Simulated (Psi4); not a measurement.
Intended: C$_{2}$H$_{5}$N, charge -1, doublet, geometry from GFN2-xTB (a state made from the parent by changing its charge; the spin is typed, not shown lowest) (a gas-phase anion, which may not be bound at this level), MP2/6-31G run with Psi4.

Here is a job for Psi4.
```
memory 2 GB

molecule {
-1 2
C 
N  1 1.408405
C  2 1.379739 1 113.906540
H  1 1.127812 2 114.589383 3 72.372770
H  1 1.104080 4 105.888608 2 -121.004583
H  1 1.127094 5 106.851270 4 110.675326
H  3 1.115021 2 118.570369 1 29.249437
H  3 1.097542 7 112.239971 2 -134.966297
}

set basis 6-31g
set reference uhf

single_point('mp2')
print_variables()
```

Output, abridged:

```
Traceback (most recent call last):
  File "psi4", line 375, in <module>
  File "<string>", line 29, in <module>

NameError: name 'single_point' is not defined

Printing out the relevant lines from the Psithon --> Python processed input file:
    H  3 1.097542 7 112.239971 2 -134.966297
    """)
    core.IO.set_default_namespace("")
    core.set_global_option("BASIS", "6-31g")
    core.set_global_option("REFERENCE", "uhf")
--> single_point('mp2')
    print_variables()

!-------------------------------------!
!                                     !
!  name 'single_point' is not defined !
!                                     !
!-------------------------------------!
```

Problem. What went wrong, and how is it mended?

Solution. The driver's name is misspelt. The program stops before any SCF cycle: `NameError: name 'single_point' is not defined`. Mend: energy(...).
```diff
-single_point('mp2')
+energy('mp2')
 print_variables()
```
The mended run converges to -133.18772 Eh.
